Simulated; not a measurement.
Values are calculated unless marked as measured or tabulated.
No XLIV, 59 electrons, occupied as [Kr] 4d10 4f13. Level of theory: non-relativistic Kohn-Sham, LB94 model potential, spin-polarised, spherical densities, point nucleus; open shells are filled with parallel spins first (spin-orbit coupling, left out, can overturn this in heavy ions); relativity is left out, which matters for an element this heavy (a radial shooting solver on a logarithmic mesh with Libxc functionals).

Unscreened Slater integrals over Kohn-Sham orbitals (cm^-1). They are taken over the spin-up orbitals.

integral    value
F0(4f,4f)  716580
F2(4f,4f)  380120
F4(4f,4f)  248140
F6(4f,4f)  181570
F0(4f,4d)  677210
F2(4f,4d)  336400
F4(4f,4d)  217640
G1(4f,4d)  343810
G3(4f,4d)  236730
G5(4f,4d)  173740
F0(4f,4p)  663940
F2(4f,4p)  329270
G2(4f,4p)  249470
G4(4f,4p)  184850
F0(4d,4d)  654500
F2(4d,4d)  335540
F4(4d,4d)  227940
F0(4d,4p)  642840
F2(4d,4p)  330820
G1(4d,4p)  403090
G3(4d,4p)  259990
F0(4p,4p)  633860
F2(4p,4p)  332910

Derived for the open shells (J is the average intra-shell exchange parameter used in DFT+U). 4f: F4/F2 = 0.653, F6/F2 = 0.478, J = (286 F2 + 195 F4 + 250 F6)/6435 = 31470 cm^-1.

Time and hardware: the calculation behind this took 0.16 s of wall time on one thread (processor not recorded).
